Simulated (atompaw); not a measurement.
## Reading a pseudo-wave (Ra (Z = 88))

Columns: radius, all-electron u(r) and pseudo u(r) of the 7p shell (level -1.01 eV) of radium in the configuration [Xe] 4f14 5d10 6s2 6p6 6d0 7s2 7p0; PBE, scalar-relativistic, PAW (atompaw) scheme, atompaw 4.2.0.5.

```csv
r (bohr),all-electron,pseudo
0.115,0.0499,-0.0004
0.231,-0.0508,-0.0015
0.346,-0.0515,-0.0033
0.462,0.0338,-0.0058
0.577,0.0950,-0.0090
0.692,0.1038,-0.0129
0.808,0.0714,-0.0174
0.923,0.0185,-0.0224
1.038,-0.0387,-0.0278
1.154,-0.0908,-0.0335
1.269,-0.1317,-0.0393
1.385,-0.1604,-0.0450
1.500,-0.1766,-0.0502
1.615,-0.1819,-0.0545
1.731,-0.1775,-0.0576
1.846,-0.1654,-0.0588
1.962,-0.1469,-0.0575
2.077,-0.1239,-0.0532
2.192,-0.0974,-0.0454
2.308,-0.0684,-0.0333
2.423,-0.0382,-0.0170
2.538,-0.0073,0.0037
2.654,0.0241,0.0285
2.769,0.0548,0.0559
2.885,0.0851,0.0852
3.000,0.1142,0.1142
```

Problem. How many radial nodes do the two functions have?

Solution. The all-electron 7p function has n − l − 1 = 5 (the table is too coarse to show those close to the nucleus); the pseudo-wave has 1, since 1 lower shell of the same l stays in the valence.

Problem. Is the pseudo-wave norm-conserving?

Solution. No, it belongs to a PAW set: the norm inside the radius is not constrained, and the difference is carried by the augmentation charge.

The atompaw run behind this needed 9.3 s (wall time) on one thread (processor not recorded).
